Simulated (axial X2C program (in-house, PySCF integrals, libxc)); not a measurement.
Which molecule has these constants?

Computed with an in-house relativistic program for diatomic molecules, spin-free (one-electron X2C) or two-component (2c: spin–orbit coupling with atomic mean-field Coulomb and Gaunt terms, which also bring small scalar terms), in Dyall basis sets with cores contracted in-house; open shells are unrestricted.

A two-component CCSD(T) calculation in a Dyall 3-zeta basis gave Re = 2.997 Å, ωe = 114.4 cm⁻¹, Ω = 0.

Which molecule is it?
A. At₂
B. I₂
C. Br₂

A. The others have Br₂ 2.306 Å and 315.6 cm⁻¹ (Ω = 0); I₂ 2.707 Å and 206.3 cm⁻¹ (Ω = 0).

Frozen shells (counts by l): At₂ At 5s4p2d1f, 34 electrons correlated; Br₂ Br 3s2p1d, 14 electrons correlated; I₂ I 4s3p2d, 14 electrons correlated. Coupled cluster in natural virtuals with an MP2 remainder. Where the outer core of a metal is frozen, bonds come out longer and ionisation energies lower.

Each entry is the lowest single determinant of a limited PBE0 search at one distance. De goes to single-determinant-based atoms at the same level (for ions the charge split of lowest energy) and is withheld (n/a) where an atom does not fit its ground term or J level. Main or longest-lived isotopes.

Cost: 3 timed runs behind this (inputs of 2 atoms) took 37 s to 6.7 min of wall time each, on 1 to 2 threads of AMD EPYC 9R45 (Zen 5) or Arm Neoverse V1 (where recorded). Some hosts were shared with other jobs.
